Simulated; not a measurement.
Species: Db+. Configuration: [Rn] 5f14 6d2 7s2. Calculated with a radial shooting solver on a logarithmic mesh with Libxc functionals: Dirac Kohn-Sham, PBE, spin-unpolarised, spherical densities, finite nucleus; open shells fill j = l - 1/2 first; Fermi nuclear charge, rms radius 5.96 fm (estimated from 0.836 A^(1/3) + 0.57 fm).

Unscreened Slater integrals over Kohn-Sham orbitals (cm^-1). Large and small components are both included. Empty in this configuration: 6d5/2.

| integral | value |
|---|---|
| F0(6d3/2,6d3/2) | 89841 |
| F2(6d3/2,6d3/2) | 46653 |
| F0(6d3/2,7s1/2) | 75237 |
| G2(6d3/2,7s1/2) | 28168 |
| F0(6d3/2,5f7/2) | 113890 |
| F2(6d3/2,5f7/2) | 33440 |
| G3(6d3/2,5f7/2) | 12264 |
| G5(6d3/2,5f7/2) | 9398.5 |
| F0(6d3/2,5f5/2) | 114270 |
| F2(6d3/2,5f5/2) | 32522 |
| G1(6d3/2,5f5/2) | 14158 |
| G3(6d3/2,5f5/2) | 11345 |
| F0(6d3/2,6d5/2) | 86520 |
| F2(6d3/2,6d5/2) | 44698 |
| G2(6d3/2,6d5/2) | 44522 |
| G4(6d3/2,6d5/2) | 29243 |
| F0(7s1/2,7s1/2) | 67713 |
| F0(7s1/2,5f7/2) | 86117 |
| G3(7s1/2,5f7/2) | 4066.7 |
| F0(7s1/2,5f5/2) | 86304 |
| G3(7s1/2,5f5/2) | 3865.2 |
| F0(7s1/2,6d5/2) | 73509 |
| G2(7s1/2,6d5/2) | 30403 |
| F0(5f7/2,5f7/2) | 218080 |
| F2(5f7/2,5f7/2) | 109010 |
| F4(5f7/2,5f7/2) | 71669 |
| F6(5f7/2,5f7/2) | 52843 |
| F0(5f7/2,5f5/2) | 221160 |
| F2(5f7/2,5f5/2) | 110590 |
| F4(5f7/2,5f5/2) | 72750 |
| G2(5f7/2,5f5/2) | 110340 |
| G4(5f7/2,5f5/2) | 72617 |
| G6(5f7/2,5f5/2) | 53566 |
| F0(5f7/2,6d5/2) | 106860 |
| F2(5f7/2,6d5/2) | 29093 |
| F4(5f7/2,6d5/2) | 14169 |
| G1(5f7/2,6d5/2) | 12260 |
| G3(5f7/2,6d5/2) | 9858.1 |
| G5(5f7/2,6d5/2) | 7612.0 |
| F0(5f5/2,5f5/2) | 224380 |
| F2(5f5/2,5f5/2) | 112350 |
| F4(5f5/2,5f5/2) | 73978 |
| F0(5f5/2,6d5/2) | 107180 |
| F2(5f5/2,6d5/2) | 28239 |
| F4(5f5/2,6d5/2) | 13527 |
| G1(5f5/2,6d5/2) | 11029 |
| G3(5f5/2,6d5/2) | 9083.2 |
| G5(5f5/2,6d5/2) | 7070.1 |
| F0(6d5/2,6d5/2) | 83572 |
| F2(6d5/2,6d5/2) | 43258 |
| F4(6d5/2,6d5/2) | 28366 |

The calculation behind this took 0.29 s (wall time) on one thread (processor not recorded).
